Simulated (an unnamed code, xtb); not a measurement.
# Relative energy of two structures of CH9BSSi

Structure X is `[BH3-][SH+][SiH2]C`, a singlet and structure Y is a singlet given by its coordinates. Both are isolated molecules in the gas phase, relaxed with B3LYP-D3(BJ)/def2-SVP; the shapes shown needn't be the lowest conformers.

X (Å):

| atom | x (Å) | y (Å) | z (Å) |
| --- | --- | --- | --- |
| C | 1.3878 | -0.1214 | 1.9671 |
| B | -1.9035 | 0.8742 | 0.8429 |
| S | -0.3422 | 1.1924 | -0.4788 |
| Si | 0.9903 | -0.4531 | 0.1737 |
| H | -2.8349 | 1.3950 | 0.2657 |
| H | -1.4816 | 1.4856 | 1.8056 |
| H | -1.9583 | -0.3342 | 0.9738 |
| H | -0.7639 | 0.5697 | -1.6069 |
| H | 2.1948 | -0.3985 | -0.7007 |
| H | 0.2548 | -1.7222 | -0.0568 |
| H | 1.8799 | 0.8565 | 2.0856 |
| H | 0.4655 | -0.1268 | 2.5659 |
| H | 2.0677 | -0.8999 | 2.3493 |

Y (Å):

```xyz
13

C     1.1938    1.3842    0.6523
B     1.0752    0.3872   -0.5866
S     0.2891   -1.5201    0.2278
Si   -1.8287   -0.9530    0.1365
H     1.9229    1.0595    1.4147
H     0.2371    1.6012    1.1582
H     1.5632    2.3516    0.2632
H     0.1695    0.5813   -1.3823
H     2.0980   -0.0415   -1.0794
H     0.4319   -1.3370    1.5632
H    -2.5972   -1.8671    1.0243
H    -1.9894    0.4567    0.5674
H    -2.1989   -1.1556   -1.2840
```

Close contacts (Å): C1–B2 1.59, B2–S3 2.22, S3–Si4 2.19, C1–H5 1.10, C1–H6 1.10, C1–H7 1.11, B2–H8 1.22, B2–H9 1.21, S3–H10 1.36, Si4–H11 1.49, Si4–H12 1.48, Si4–H13 1.48.

Q: Estimate E(Y) − E(X) at the level CCSD(T)/def2-SVP + ΔMP2/def2-TZVPP.

A: Calculated at CCSD(T)/def2-SVP + ΔMP2/def2-TZVPP: E(Y) − E(X) = +5.6 kcal/mol, so structure X lies lower.

The same difference at several levels:

| level | geometry | E(Y) − E(X) (kcal/mol) | departure from the last row (kcal/mol) | job, with rough time for the two |
| --- | --- | --- | --- | --- |
| GFN2-xTB | GFN2-xTB | +1.3 | −4.3 | optimisation |
| HF/STO-3G | GFN2-xTB | +5.9 | +0.3 | single point, 1.2 s |
| r2SCAN-D4/def2-SVP | GFN2-xTB | +5.6 | 0.0 | single point, 7.2 s |
| B3LYP-D3(BJ)/def2-SVP | B3LYP-D3(BJ)/def2-SVP | +4.3 | −1.3 | optimisation, 2.4 min |
| HF/def2-SVP | B3LYP-D3(BJ)/def2-SVP | +2.6 | −3.0 | part of the CCSD(T) run |
| MP2/def2-SVP | B3LYP-D3(BJ)/def2-SVP | +4.2 | −1.4 | part of the CCSD(T) run |
| CCSD(T)/def2-SVP | B3LYP-D3(BJ)/def2-SVP | +3.4 | −2.1 | single point |
| CCSD(T)/def2-SVP + ΔMP2/def2-TZVPP | B3LYP-D3(BJ)/def2-SVP | +5.6 |  | single point, 56 s |

The levels shown agree on the order. The largest departure from CCSD(T)/def2-SVP + ΔMP2/def2-TZVPP is that of GFN2-xTB, 4.3 kcal/mol. The last row adds to CCSD(T) the change of the MP2 difference between the two basis sets, here +2.1 kcal/mol.

With harmonic frequencies from B3LYP-D3(BJ)/def2-SVP (ideal gas, rigid rotor, one conformer each, 298.15 K, 1 atm): the zero-point term adds −0.3 kcal/mol; ΔH is +5.2 and ΔG +5.1 kcal/mol.

The correlated steps freeze 12 core orbitals. Run with the unnamed code, xtb 6.7.1; the last row on 2 threads of Intel(R) Xeon(R) Processor @ 2.50GHz (Skylake/Cascade Lake) on a shared host.
